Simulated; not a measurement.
Fl I, configuration [Rn] 5f14 6d10 7s2 7p2 (a chosen configuration; the ground configuration is not known).

Calculated with a radial shooting solver on a logarithmic mesh with Libxc functionals: scalar-relativistic Kohn-Sham, r2SCAN, spin-polarised, spherical densities, finite nucleus; open shells are filled with parallel spins first (spin-orbit coupling, left out, can overturn this in heavy ions); meta-GGA in the generalised Kohn-Sham scheme; Fermi nuclear charge, rms radius 6.1 fm (estimated from 0.836 A^(1/3) + 0.57 fm).

Energy parts (hartree):
| part | energy |
|---|---|
| total | -49237.3133 |
| kinetic | 66244.5027 |
| electron-nucleus | -132182.0677 |
| Hartree | 17405.8625 |
| exchange-correlation | -705.6109 |

Orbitals (lengths in bohr, moments of r in powers of bohr; <r^-3> diverges for s and p1/2; r(max) is where P^2 peaks):
orbital,occ.,eigenvalue (hartree),r(max),<r^-3>,<r^4>
1s up,1,-7424.340,0.005005,-,5.537e-08
1s down,1,-7424.339,0.005005,-,5.537e-08
2s down,1,-1526.964,0.03306,-,6.644e-06
2s up,1,-1526.964,0.03306,-,6.644e-06
2p up,3,-1131.599,0.03107,126800,8.425e-06
2p down,3,-1131.599,0.03107,126800,8.425e-06
3s up,1,-411.8988,0.09611,-,0.0002377
3s down,1,-411.8986,0.09611,-,0.0002377
3p up,3,-306.5097,0.1053,33710,0.0003653
3p down,3,-306.5095,0.1053,33710,0.0003653
3d up,5,-244.7956,0.08761,2865,0.0002979
3d down,5,-244.7955,0.08761,2865,0.0002979
4s up,1,-119.1514,0.2134,-,0.004420
4s down,1,-119.1511,0.2134,-,0.004419
4p up,3,-85.03372,0.2403,9883,0.007363
4p down,3,-85.03341,0.2403,9883,0.007363
4d up,5,-61.47836,0.2434,795.0,0.009006
4d down,5,-61.47804,0.2434,795.0,0.009005
4f up,7,-39.97541,0.2051,186.1,0.008111
4f down,7,-39.97510,0.2051,186.1,0.008111
5s up,1,-31.55152,0.4253,-,0.06384
5s down,1,-31.55056,0.4253,-,0.06384
5p up,3,-20.23261,0.4891,2826,0.1180
5p down,3,-20.23194,0.4891,2826,0.1180
5d up,5,-11.57652,0.5368,203.5,0.1996
5d down,5,-11.57571,0.5368,203.5,0.1996
6s up,1,-6.04288,0.8368,-,1.069
6s down,1,-6.04036,0.8368,-,1.071
5f up,7,-3.66801,0.5875,35.85,0.4512
5f down,7,-3.66680,0.5874,35.85,0.4512
6p up,3,-2.90902,1.017,590.3,2.735
6p down,3,-2.90899,1.017,589.4,2.730
6d up,5,-0.64901,1.293,26.00,13.27
6d down,5,-0.64238,1.292,26.54,11.93
7s up,1,-0.59969,1.901,-,47.00
7s down,1,-0.56348,1.872,-,39.39
7p up,2,-0.14182,2.837,42.41,336.0

The highest occupied level is 7p up at -3.859 eV. Spin moment in Bohr magnetons: 2. The density falls to 0.001 e/bohr^3 at r = 4.82 bohr. The electron density at the nucleus is 4.886e+07 e/bohr^3 (large components only).

Run on one thread of a shared host, so times are rough (Arm Neoverse N1): 0.45 s of CPU time, 0.45 s wall, 11 iterations on 2440 mesh points.
